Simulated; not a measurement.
Input file:

```yaml
crystal:
  periodic: [false, false, false]
  atoms:
    - { symbol: Hf, position_ang: [-0.4826, 0.5097, 0.5586] }
    - { symbol: Br, position_ang: [1.5334, -1.4329, -1.0813] }
    - { symbol: O, position_ang: [-1.218, 0.0117, -1.0362] }
    - { symbol: H, position_ang: [-0.2796, -0.7089, -1.487] }
    - { symbol: O, position_ang: [0.5784, 2.0333, 0.2857] }
    - { symbol: O, position_ang: [-0.6188, -0.8459, 1.8429] }
    - { symbol: H, position_ang: [0.8999, 2.1706, -0.6137] }
    - { symbol: H, position_ang: [-0.4127, -1.7376, 1.5309] }
basis:
  gaussian: { orbitals: def2-SVP }
hamiltonian:
  xc: blyp
  dispersion: d4
relax:
  f_tol: 0.15
  max_steps: 25
  restrain:
    - { distance: [3, 1], at: 1.51, k: 30.0 }
    - { distance: [0, 1], at: 4.25, k: 30.0 }
    - { distance: [3, 2], at: 2.27, k: 30.0 }
```

Run as:

```bash
$ dft run input.yaml --threads 2 --pin off --max-ram 3072MiB --backend cpu --events-out ev --progress --plain --runs-dir out
```

Hardware: 2 threads of Intel(R) Xeon(R) 6975P-C (Granite Rapids) (shared host).

Problem. Roughly how long does this run take, and how much memory?

Solution. 13 s, with a peak of 0.2 GiB, for 8 ionic steps.
